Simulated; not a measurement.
Competing steps

Reactants: C₃H₁₀Si (C[SiH](C)C) + HF (brackets give SMILES or just the links). Saddle points were found for several chosen steps; others may exist. Gas-phase electronic energies, without zero-point energy, by CCSD(T) at an estimated basis limit (MP2 extrapolated from triple and quadruple zeta, plus CCSD(T) − MP2 in triple zeta); the program, def2-TZVPP and QZVPP, frozen cores, on PBE0-D4/def2-TZVP structures. Extrapolation: Hartree–Fock as exp(−7.88 √X), correlation as X^−2.97. No counterpoise correction.

Question: Rank the steps by the energy of their saddle points, lowest first, and give each saddle's height above the lowest. (Judge from chemistry; the value comes from the calculation.)
A. four-centre ligand exchange, to C₂H₇FSi (C[SiH](C)F) + CH₄ (breaks or loosens C–Si, F–H; forms C–H, F–Si)
B. four-centre ligand exchange, to C₃H₉FSi (C[Si](C)(C)F) + H₂ (breaks or loosens F–H, H–Si; forms F–Si, H–H)

Answer: The calculation gives: B (0.000 eV), A (0.239 eV). Heights count from the lowest.

The lowest of these saddles lies at 1.355 eV relative to the separated reactants.

Question: Does the lowest of these saddles lead to the lowest end structure (the products still in contact)? (Judge from chemistry; the calculation decides.)

Answer: By the calculation: No: the step over a higher saddle ends lower. Relative to the separated reactants, the ends lie at -1.397 (C₃H₉FSi (C[Si](C)(C)F) + H₂); -1.585 (C₂H₇FSi (C[SiH](C)F) + CH₄) eV.

No T1 diagnostic of these runs exceeds 0.012.

For scale, one of the runs: CCSD(T)/def2-TZVPP, 320 basis functions, launched by `dft run in.yaml --threads 8 --pin off --events-out ev --progress --plain --max-ram 19148MiB`. Time: 5.4 min of wall clock on 8 CPU threads of an Intel Xeon; the host was shared. Peak host memory: 13 GiB.
